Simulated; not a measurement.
Born–Oppenheimer molecular dynamics of H8N2OSi (12 atoms, charge 0, multiplicity 1). It starts at the highest image of a converged band, a first-order saddle point between two minima.

Method: RKS PBE0-D4/def2-SVP.

- ensemble: NVE (velocity Verlet)
- time step: 0.5 fs
- steps asked: 200
- starting velocities drawn for: 300 K
- seed: 7595

Frames 2.5 fs apart, positions in Å, forces in eV/Å.

Velocities at 25.0 fs (Å/ps):

```
Si 7.61 2.13 -1.62
O -16.25 -3.44 -0.87
H 3.75 24.43 -1.06
H -23.80 5.74 0.30
N -0.68 1.50 0.85
H -10.89 -1.23 -5.39
N 5.70 -2.04 4.13
H -15.80 4.26 -5.03
H 3.98 6.97 -5.17
H 1.21 -0.95 -7.18
H 7.87 -15.19 9.87
H 9.91 -21.23 3.50
```

```xyz
12
Properties=species:S:1:pos:R:3:forces:R:3 time_fs=25.0 energy_less_start_eV=-0.119 T=394
Si 0.551 -0.441 0.010 -0.59 -0.32 2.49
O -1.688 -0.199 -0.477 -0.59 0.76 -0.05
H 0.341 -1.563 -0.924 -0.29 -0.15 -0.47
H 1.961 -0.794 0.392 0.35 0.38 -0.02
N -0.116 -0.505 1.679 0.80 -0.10 -2.79
H -1.495 0.729 -0.793 0.10 -1.20 0.10
N 0.444 1.140 -0.812 0.40 -1.40 -1.74
H -1.681 -0.764 -1.258 -0.14 0.20 -0.12
H 0.534 -0.444 2.423 0.66 0.05 0.87
H -1.050 -0.261 1.914 -0.82 0.16 0.13
H 1.069 1.102 -1.645 -0.59 0.20 0.51
H 0.831 1.833 -0.231 0.70 1.41 1.07
12
Properties=species:S:1:pos:R:3:forces:R:3 time_fs=27.5 energy_less_start_eV=-0.173 T=434
Si 0.569 -0.436 0.008 -1.52 -0.05 2.65
O -1.729 -0.206 -0.480 -0.64 0.15 -0.01
H 0.341 -1.511 -0.945 -0.32 -0.49 -0.66
H 1.923 -0.771 0.395 1.33 0.09 0.22
N -0.116 -0.501 1.675 0.95 0.10 -1.85
H -1.520 0.693 -0.802 0.20 -0.26 0.03
N 0.459 1.132 -0.805 0.30 -0.20 -0.04
H -1.725 -0.750 -1.274 -0.12 -0.01 -0.07
H 0.558 -0.426 2.432 -0.28 -0.01 -0.03
H -1.069 -0.259 1.901 -0.03 -0.01 0.04
H 1.075 1.071 -1.611 0.06 0.28 -0.38
H 0.876 1.822 -0.191 0.08 0.40 0.10
12
Properties=species:S:1:pos:R:3:forces:R:3 time_fs=30.0 energy_less_start_eV=-0.188 T=447
Si 0.584 -0.431 0.013 -1.22 -0.62 2.21
O -1.774 -0.213 -0.482 -0.84 -1.02 0.06
H 0.323 -1.485 -1.000 -0.12 -0.15 -0.15
H 1.958 -0.742 0.409 0.95 0.03 0.10
N -0.111 -0.497 1.664 0.50 0.36 -0.84
H -1.531 0.645 -0.811 0.49 1.19 -0.23
N 0.475 1.123 -0.798 0.69 1.37 1.52
H -1.776 -0.735 -1.294 -0.13 -0.17 0.14
H 0.568 -0.407 2.441 -0.85 -0.09 -0.68
H -1.090 -0.257 1.889 0.93 -0.23 -0.19
H 1.083 1.057 -1.597 0.37 0.30 -0.74
H 0.926 1.835 -0.146 -0.78 -0.96 -1.20
12
Properties=species:S:1:pos:R:3:forces:R:3 time_fs=32.5 energy_less_start_eV=-0.344 T=566
Si 0.597 -0.427 0.022 -0.16 -1.35 1.48
O -1.821 -0.223 -0.484 -0.23 0.65 -0.60
H 0.298 -1.468 -1.064 0.17 0.29 0.54
H 2.046 -0.710 0.428 -0.25 0.10 -0.21
N -0.105 -0.492 1.648 0.41 0.07 -1.59
H -1.518 0.650 -0.828 0.02 -0.34 0.43
N 0.494 1.119 -0.786 0.74 0.52 -0.42
H -1.835 -0.731 -1.306 -0.12 -0.22 0.18
H 0.536 -0.394 2.417 0.11 -0.04 0.26
H -1.066 -0.267 1.867 -0.04 -0.04 -0.10
H 1.107 1.060 -1.619 -0.45 0.27 0.35
H 0.937 1.803 -0.161 -0.21 0.09 -0.32
12
Properties=species:S:1:pos:R:3:forces:R:3 time_fs=35.0 energy_less_start_eV=-0.291 T=527
Si 0.609 -0.427 0.034 0.76 -1.38 0.65
O -1.869 -0.230 -0.489 0.13 1.30 -0.64
H 0.283 -1.435 -1.098 0.31 0.33 0.83
H 2.121 -0.672 0.436 -0.97 0.05 -0.33
N -0.097 -0.486 1.625 0.60 -0.15 -1.53
H -1.502 0.640 -0.822 -0.27 -0.96 0.56
N 0.516 1.117 -0.776 -0.28 -0.88 -1.81
H -1.901 -0.739 -1.308 -0.08 -0.17 0.11
H 0.507 -0.383 2.407 0.62 -0.02 0.68
H -1.044 -0.280 1.840 -0.96 0.10 -0.04
H 1.109 1.080 -1.626 -0.54 0.12 0.43
H 0.937 1.781 -0.191 0.70 1.65 1.10
12
Properties=species:S:1:pos:R:3:forces:R:3 time_fs=37.5 energy_less_start_eV=-0.412 T=620
Si 0.622 -0.429 0.047 1.46 -0.69 -0.11
O -1.916 -0.234 -0.495 -0.49 -0.20 0.08
H 0.285 -1.385 -1.085 0.21 -0.05 0.58
H 2.142 -0.632 0.426 -0.95 -0.12 -0.23
N -0.086 -0.481 1.597 -0.20 0.21 0.93
H -1.498 0.585 -0.787 0.30 0.48 -0.16
N 0.537 1.113 -0.772 -0.21 0.97 0.89
H -1.972 -0.756 -1.304 -0.01 -0.02 0.08
H 0.508 -0.374 2.428 -0.28 -0.17 -0.61
H -1.066 -0.289 1.808 0.32 -0.18 -0.34
H 1.083 1.106 -1.615 0.25 0.00 -0.74
H 0.967 1.836 -0.173 -0.40 -0.21 -0.36
12
Properties=species:S:1:pos:R:3:forces:R:3 time_fs=40.0 energy_less_start_eV=-0.408 T=617
Si 0.639 -0.432 0.061 1.60 0.31 -0.69
O -1.966 -0.237 -0.502 -0.61 -0.33 0.44
H 0.298 -1.339 -1.039 -0.05 -0.68 -0.12
H 2.109 -0.600 0.403 -0.18 -0.35 0.05
N -0.076 -0.475 1.572 -1.03 0.21 1.88
H -1.478 0.550 -0.759 0.38 0.54 -0.41
N 0.557 1.112 -0.765 0.15 1.76 1.19
H -2.043 -0.775 -1.295 0.09 0.09 -0.06
H 0.497 -0.375 2.419 -0.33 -0.15 -0.63
H -1.075 -0.307 1.758 0.70 -0.23 -0.33
H 1.066 1.133 -1.639 0.06 -0.06 -0.38
H 0.978 1.886 -0.171 -0.79 -1.12 -0.94
12
Properties=species:S:1:pos:R:3:forces:R:3 time_fs=42.5 energy_less_start_eV=-0.369 T=586
Si 0.659 -0.435 0.073 1.05 0.94 -1.38
O -2.017 -0.242 -0.507 0.39 1.12 0.22
H 0.310 -1.332 -0.999 -0.22 -0.96 -0.54
H 2.069 -0.588 0.383 1.00 -0.52 0.38
N -0.071 -0.468 1.555 -0.88 -0.16 0.76
H -1.442 0.540 -0.753 -0.61 -0.91 -0.08
N 0.578 1.119 -0.754 -0.31 -0.05 -1.26
H -2.109 -0.789 -1.290 0.18 0.14 -0.17
H 0.471 -0.384 2.380 0.50 0.02 0.83
H -1.052 -0.338 1.690 -0.67 -0.02 0.03
H 1.050 1.156 -1.682 -0.55 -0.16 0.83
H 0.948 1.881 -0.215 0.12 0.55 0.38
12
Properties=species:S:1:pos:R:3:forces:R:3 time_fs=45.0 energy_less_start_eV=-0.403 T=612
Si 0.682 -0.436 0.082 1.03 0.78 -2.25
O -2.068 -0.242 -0.511 0.33 0.76 0.09
H 0.309 -1.378 -0.987 -0.08 -0.43 -0.14
H 2.083 -0.606 0.384 1.14 -0.52 0.42
N -0.069 -0.462 1.541 -0.73 -0.13 1.28
H -1.436 0.485 -0.753 -0.54 -0.54 -0.10
N 0.597 1.125 -0.748 -0.97 -1.15 -1.13
H -2.165 -0.795 -1.294 0.19 0.17 -0.01
H 0.468 -0.393 2.381 0.08 -0.01 0.53
H -1.061 -0.371 1.622 -0.64 -0.01 0.21
H 1.007 1.170 -1.685 -0.20 -0.14 0.23
H 0.923 1.905 -0.241 0.40 1.21 0.88
12
Properties=species:S:1:pos:R:3:forces:R:3 time_fs=47.5 energy_less_start_eV=-0.441 T=643
Si 0.707 -0.436 0.086 1.84 0.19 -2.42
O -2.117 -0.241 -0.514 -0.69 -0.48 0.27
H 0.304 -1.448 -0.983 0.16 0.32 0.40
H 2.158 -0.655 0.409 -0.01 -0.27 0.14
N -0.071 -0.456 1.533 -1.28 0.01 2.27
H -1.456 0.404 -0.760 0.58 0.88 -0.33
N 0.613 1.127 -0.745 -0.61 0.61 1.52
H -2.209 -0.791 -1.299 0.05 -0.02 0.06
H 0.468 -0.403 2.410 -0.79 -0.08 -0.62
H -1.101 -0.405 1.566 0.81 -0.06 0.27
H 0.953 1.177 -1.678 0.35 0.03 -1.01
H 0.915 1.984 -0.225 -0.42 -1.14 -0.56
12
Properties=species:S:1:pos:R:3:forces:R:3 time_fs=50.0 energy_less_start_eV=-0.469 T=663
Si 0.735 -0.435 0.085 2.11 -0.27 -1.63
O -2.169 -0.240 -0.517 0.18 0.24 -0.08
H 0.308 -1.501 -0.958 0.27 0.71 0.51
H 2.234 -0.719 0.442 -0.92 0.05 -0.13
N -0.078 -0.451 1.534 -0.95 -0.03 0.90
H -1.452 0.364 -0.783 -0.10 0.37 0.12
N 0.625 1.131 -0.737 -0.22 0.32 0.17
H -2.251 -0.790 -1.301 -0.10 -0.24 -0.01
H 0.427 -0.417 2.411 -0.39 -0.05 0.04
H -1.101 -0.442 1.526 0.46 0.01 0.33
H 0.914 1.184 -1.716 -0.02 0.03 0.30
H 0.888 2.008 -0.234 -0.32 -1.12 -0.52
12
Properties=species:S:1:pos:R:3:forces:R:3 time_fs=52.5 energy_less_start_eV=-0.447 T=647
Si 0.768 -0.434 0.081 1.62 -0.24 -0.32
O -2.219 -0.238 -0.520 1.18 0.79 -0.68
H 0.327 -1.514 -0.904 0.18 0.58 0.15
H 2.259 -0.781 0.468 -1.04 0.28 -0.24
N -0.088 -0.445 1.539 0.34 0.03 -0.82
H -1.455 0.346 -0.800 -1.04 -0.34 0.54
N 0.637 1.135 -0.729 -0.56 -2.20 -1.99
H -2.297 -0.800 -1.302 -0.12 -0.12 0.19
H 0.365 -0.434 2.417 0.27 -0.05 1.03
H -1.081 -0.479 1.506 -0.97 0.00 0.22
H 0.876 1.193 -1.740 -0.16 -0.01 1.08
H 0.844 1.979 -0.267 0.32 1.28 0.84
```

Of the whole run (100 fs, mean temperature of the second half 590 K): The conserved energy stayed within 0.23 meV per atom of its start (net change 0.067 meV per atom), so the integration is sound. The system heated up, since it started high on the potential surface and ran downhill. A run of 0.1 ps of so small a system gives no equilibrium averages. The orbitals stay closed-shell, which can raise the energy where a bond breaks towards radicals; this wasn't checked here.

Time of the run: 11 min on 2 threads of Arm Neoverse N1, with other jobs on the host, peak memory 0.2 GiB.
